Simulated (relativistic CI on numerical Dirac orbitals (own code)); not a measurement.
# Line list: Electric-dipole lines, Bh LXII

Computed by Dirac-Coulomb-Breit CI, orbitals from a KLI potential per configuration, model QED (radiative potential, 1s self-energy scaled to tabulated hydrogen-like ionisation energies), unscaled Slater integrals (own radial code, finite nucleus).

CI space (outside the closed core [Ar] 3d10): 4s²4p⁶4d¹⁰, 4s²4p⁶4d⁹4f, 4s²4p⁵4d¹⁰4f, 4s4p⁶4d¹⁰4f, 4s²4p⁶4d⁹5s, 4s²4p⁶4d⁹5p, 4s²4p⁶4d⁹5d, 4s²4p⁵4d¹⁰5s, 4s²4p⁶4d⁹5f, 4s²4p⁵4d¹⁰5p, 4s²4p⁶4d⁹5g, 4s²4p⁶4d⁹6s, 4s²4p⁵4d¹⁰5d, 4s4p⁶4d¹⁰5s, 4s²4p⁶4d⁹6p, 4s²4p⁵4d¹⁰5f, 4s²4p⁶4d⁹6d, 4p⁶4d¹⁰4f², 4p⁶4d⁹4f³, 4p⁵4d¹⁰4f³, 4p⁶4d⁹4f²5s, 4p⁶4d⁹4f²5p, 4p⁶4d⁹4f²5d. Double excitations out of closed p, d and f shells are left out; levels of such configurations are missing from the list, as are those of other unlisted configurations, and high levels can miss mixing partners. These lack a partner that the ground configuration has and come out too high: 4s²4p⁵4d¹⁰5s, 4s²4p⁶4d⁹5f, 4s²4p⁵4d¹⁰5p, 4s²4p⁶4d⁹5g, 4s²4p⁶4d⁹6s.

```csv
λ vac (Å),Lower,Upper,A (s⁻¹),gf,Branching (%)
5.7314,4s²4p⁶4d¹⁰ ¹S0 [1],4s²4p⁵4d¹⁰5d ¹P°1 [118],4.80e+13,7.09e-01,84.8
6.2000,4s²4p⁶4d¹⁰ ¹S0 [1],4s²4p⁶4d⁹5f ¹P°1 [93],1.09e+14,1.88e+00,99.2
6.5372,4s²4p⁶4d¹⁰ ¹S0 [1],4s²4p⁶4d⁹5f ¹P°1 [84],1.56e+14,3.00e+00,99.7
7.3593,4s²4p⁶4d⁹4f ³P°0 [2],4s²4p⁶4d⁹5g ³D1 [100],4.65e+13,1.13e+00,42.6
7.3613,4s²4p⁶4d⁹4f ³H°5 [4],4s²4p⁶4d⁹5g ³H5 [106],1.41e+13,1.26e+00,13.5
7.3684,4s²4p⁶4d⁹4f ³P°1 [3],4s²4p⁶4d⁹5g ³D2 [101],5.08e+13,2.07e+00,47.1
7.3754,4s²4p⁶4d⁹4f ³H°4 [14],4s²4p⁶4d⁹5g ³I5 [117],1.01e+14,9.04e+00,96.4
7.3806,4s²4p⁶4d⁹4f ³D°2 [5],4s²4p⁶4d⁹5g ³F3 [103],5.75e+13,3.29e+00,54.1
7.3808,4s²4p⁶4d⁹4f ³F°2 [15],4s²4p⁶4d⁹5g ³D3 [120],5.06e+13,2.89e+00,46.7
7.3859,4s²4p⁶4d⁹4f ³H°5 [4],4s²4p⁶4d⁹5g ³I6 [102],1.00e+14,1.07e+01,96.3
7.3875,4s²4p⁶4d⁹4f ³P°1 [3],4s²4p⁶4d⁹5g ³D1 [100],5.24e+13,1.29e+00,48.0
7.3919,4s²4p⁶4d⁹4f ³F°3 [6],4s²4p⁶4d⁹5g ³G4 [105],6.97e+13,5.14e+00,66.3
7.3938,4s²4p⁶4d⁹4f ³G°4 [7],4s²4p⁶4d⁹5g ³H5 [106],8.54e+13,7.70e+00,81.8
7.3959,4s²4p⁶4d⁹4f ³G°4 [7],4s²4p⁶4d⁹5g ³G4 [105],2.55e+13,1.88e+00,24.2
7.3993,4s²4p⁶4d⁹4f ³G°3 [16],4s²4p⁶4d⁹5g ³H4 [124],8.84e+13,6.53e+00,84.9
7.4001,4s²4p⁶4d⁹4f ³D°2 [5],4s²4p⁶4d⁹5g ³D2 [101],4.14e+13,1.70e+00,38.4
7.4010,4s²4p⁶4d⁹4f ³F°3 [6],4s²4p⁶4d⁹5g ³F3 [103],3.58e+13,2.06e+00,33.7
7.5036,4s²4p⁶4d⁹4f ³P°2 [17],4s²4p⁶4d⁹5g ³F3 [122],6.35e+13,3.75e+00,59.3
7.5146,4s²4p⁶4d⁹4f ¹D°2 [9],4s²4p⁶4d⁹5g ¹F3 [107],7.58e+13,4.49e+00,72.6
7.5192,4s²4p⁶4d⁹4f ³H°6 [8],4s²4p⁶4d⁹5g ³I7 [104],1.02e+14,1.30e+01,99.8
7.5222,4s²4p⁶4d⁹4f ³H°5 [18],4s²4p⁶4d⁹5g ³I6 [123],1.02e+14,1.12e+01,99.8
7.5275,4s²4p⁶4d⁹4f ³F°3 [19],4s²4p⁶4d⁹5g ³F4 [126],8.86e+13,6.77e+00,85.0
7.5305,4s²4p⁶4d⁹4f ³F°4 [10],4s²4p⁶4d⁹5g ³G5 [108],8.53e+13,7.98e+00,83.0
7.5313,4s²4p⁶4d⁹4f ³G°4 [20],4s²4p⁶4d⁹5g ³H5 [127],9.40e+13,8.79e+00,91.9
7.5385,4s²4p⁶4d⁹4f ³G°5 [11],4s²4p⁶4d⁹5g ³H6 [109],9.15e+13,1.01e+01,89.7
7.5413,4s²4p⁶4d⁹4f ³D°3 [12],4s²4p⁶4d⁹5g ¹G4 [110],7.94e+13,6.09e+00,77.3
7.5439,4s²4p⁶4d⁹4f ³G°5 [11],4s²4p⁶4d⁹5g ³G5 [108],1.65e+13,1.55e+00,16.0
7.5758,4s²4p⁶4d⁹4f ¹P°1 [21],4s²4p⁶4d⁹5g ¹D2 [125],6.55e+13,2.82e+00,63.9
7.5955,4s²4p⁶4d⁹4f ³D°1 [13],4s²4p⁶4d⁹5g ¹D2 [111],6.72e+13,2.90e+00,67.4
12.395,4s²4p⁶4d⁹4f ³P°2 [17],4s²4p⁵4d¹⁰4f ³D3 [44],1.30e+13,2.10e+00,34.7
12.423,4s²4p⁶4d⁹4f ³H°5 [18],4s²4p⁵4d¹⁰4f ³G4 [45],2.40e+13,5.00e+00,62.2
12.435,4s²4p⁶4d⁹4f ³H°4 [14],4s²4p⁵4d¹⁰4f ³G3 [38],2.51e+13,4.07e+00,65.4
12.526,4s²4p⁶4d⁹4f ³F°3 [19],4s²4p⁵4d¹⁰4f ³D3 [44],1.39e+13,2.29e+00,37.0
14.038,4s²4p⁵4d¹⁰4f ³G5 [26],4s4p⁶4d¹⁰4f ³F°4 [66],1.73e+13,4.60e+00,61.0
14.041,4s²4p⁵4d¹⁰4f ³G4 [23],4s4p⁶4d¹⁰4f ³F°3 [61],1.80e+13,3.72e+00,63.2
23.207,4s²4p⁶4d¹⁰ ¹S0 [1],4s²4p⁶4d⁹4f ¹P°1 [21],1.27e+13,3.07e+00,100.0
27.079,4s²4p⁶4d⁹4f ³H°5 [4],4s²4p⁵4d¹⁰4f ³G4 [23],3.31e+12,3.27e+00,79.3
27.099,4s²4p⁶4d⁹4f ³H°6 [8],4s²4p⁵4d¹⁰4f ³G5 [26],3.19e+12,3.87e+00,77.2
27.133,4s²4p⁶4d⁹4f ³G°5 [11],4s²4p⁵4d¹⁰4f ³F4 [28],2.39e+12,2.37e+00,56.5
27.189,4s²4p⁶4d⁹4f ³G°4 [7],4s²4p⁵4d¹⁰4f ³F3 [25],2.61e+12,2.02e+00,62.3
28.998,4s²4p⁶4d⁹5p ³F°2 [36],4s²4p⁶4d⁹5d ³G3 [69],4.77e+12,4.21e+00,53.3
29.059,4s²4p⁶4d⁹5p ³F°3 [33],4s²4p⁶4d⁹5d ³G4 [54],4.72e+12,5.37e+00,51.9
32.815,4s²4p⁶4d⁹5s ³D2 [35],4s²4p⁶4d⁹5p ³F°3 [49],3.25e+12,3.67e+00,99.6
32.830,4s²4p⁶4d⁹5s ³D3 [30],4s²4p⁶4d⁹5p ³F°4 [40],3.22e+12,4.68e+00,99.8
60.792,4s²4p⁶4d⁹5p ³F°4 [40],4s²4p⁶4d⁹5d ³G5 [60],7.31e+11,4.45e+00,16.7
```

Terms are leading LS components. Brackets give the number of a level in order of energy, since labels repeat. The list gives strong lines, with weight on those to low levels, without lines whose two gauges differ by over a factor of 2.5, among the lowest 400 of 2658 levels, so that lines to higher ones, which can be the strongest, are missing. Levels whose partners in the same complex of configurations lie outside the list can be far off, and so can their lines. Rates are taken at the computed energies, electric ones in the length gauge.

At this charge energies of transitions that change n are usually good to better than 1 %, and those within a shell (Δn = 0) to a few per cent.

LS names give the leading component of a level, which can be under half, so a name can repeat, a term be missing and a line seem to break the LS rules.

The calculation behind this took 3.9 s (wall time) on one thread of Arm Neoverse V2. The host was shared with other jobs.
